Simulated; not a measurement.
Reactions of BF$_{2}$HSe (`FB(F)[SeH]`).

Gas-phase electronic energies from the program, PBE0-D4/def2-TZVP geometries. CCSD(T)/CBS is the MP2 limit (def2-TZVPP, def2-QZVPP) plus CCSD(T) − MP2 in def2-TZVPP, frozen cores. This one scheme is used for every species. Double bonds are as drawn, so ΔE can hold a change between cis and trans. For Ge, Se outer-core shells are correlated without core-valence functions, which leaves a few kJ/mol of doubt a bond. Scalar relativity is left out up to krypton. One conformer a species, not always the lowest.

Question: Order these by ΔE at CCSD(T)/CBS, lowest first. (Estimate.)
A. `FB(F)[SeH]` + `C#CSC` → `CSC#C[SeH]` + `FBF`
B. `FB(F)[SeH]` + `N=[C]1[CH2][AlH]1` → `FB[SeH]` + `N=[C]1[AlH][CH]1F`
C. `FB(F)[SeH]` + `C/[C]([GeH3])=C\F` → `C[Se]B(F)F` + `F/C=[CH]/[GeH3]`
D. `FB(F)[SeH]` + `N[SiH3]` → `N[SiH2][SeH]` + `FBF`
E. `FB(F)[SeH]` + `N=C=O` → `O=C=NB(F)F` + H₂Se
F. `FB(F)[SeH]` + `CC(C)[SiH2]Cl` → `CC(C)B(F)F` + `Cl[SiH2][SeH]`
G. `FB(F)[SeH]` + `C[O][AlH2]` → `C[O][AlH][SeH]` + `FBF`
H. `FB(F)[SeH]` + `N[SiH2]C(=O)O` → `N[SiH2]C(=O)[SeH]` + `OB(F)F`

Answer: G (-79.0 kJ/mol), H (-53.1 kJ/mol), E (-40.9 kJ/mol), D (-25.1 kJ/mol), F (-12.2 kJ/mol), C (+10.1 kJ/mol), A (+84.1 kJ/mol), B (+235.6 kJ/mol).

Largest T1 diagnostic: 0.018, for `N=C=O`.

Wall-clock times of runs on species here (3 to 14 atoms): PBE0-D4/def2-TZVPP single point (23 runs), 0.56 to 4 s each; PBE0-D4/def2-TZVP vibrational analysis (18 runs), 4.5 s to 3.6 min each. They ran on 2 to 4 threads of various AMD EPYC, Arm Neoverse and Intel Xeon processors (where recorded). Some hosts were shared, so the times are rough. The program was a development build.
